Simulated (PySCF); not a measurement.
Nonlinear optical response: SMILES Nc1cccnc1, C5H6N2

Cartesian coordinates in Å; atom numbers follow the order of the lines, from 1:
```xyz
13

N     2.144   -0.301   -0.019
C     0.795   -0.035   -0.015
C    -0.149   -1.037    0.221
C    -1.493   -0.727    0.139
C    -1.860    0.573   -0.175
N    -0.977    1.532   -0.398
C     0.304    1.241   -0.320
H     2.762    0.489    0.066
H     2.445   -1.134    0.461
H     0.179   -2.039    0.462
H    -2.243   -1.482    0.319
H    -2.899    0.863   -0.251
H     0.989    2.058   -0.509
```

Computed with quadratic response CAM-B3LYP/aug-cc-pVDZ first hyperpolarisability, Taylor convention, gas phase (PySCF). Geometry: GFN2-xTB.

Q: Give β for the processes computed.

A: In 10⁻³⁰ esu, Taylor convention; the vector part is βᵢ = ⅓ Σⱼ (βᵢⱼⱼ + βⱼᵢⱼ + βⱼⱼᵢ); β∥ is 3/5 of the vector part along the dipole, the dipole points from − to +:
```csv
process,λ (nm),β vector norm,β∥,β HRS,depolarisation ratio
"static β(0;0,0)",∞,2.41,0.94,0.98,5.41
"second harmonic β(−2ω;ω,ω)",1907,2.59,1.01,1.04,5.51
"Pockels β(−ω;ω,0)",1907,2.47,0.97,–,–
"second harmonic β(−2ω;ω,ω)",1340,2.79,1.08,1.12,5.62
"Pockels β(−ω;ω,0)",1340,2.53,0.99,–,–
```

Q: Which lowest excitations, dipole and polarisabilities go with it?

A: S1 4.76 eV (f = 0.070); S2 5.01 eV (f = 0.005); S3 5.07 eV (f = 0.005); dipole 3.33 D; isotropic α 74.6 au static, 74.9 au at 1907 nm, 75.2 au at 1340 nm, 75.9 au at 953.5 nm, 77.3 au at 670 nm.

Time and hardware: the PySCF run behind this (13 atoms in its input) needed 38 s of wall time on one thread of Arm Neoverse V2, with a peak memory of 0.88 GiB. The host was shared with other jobs.
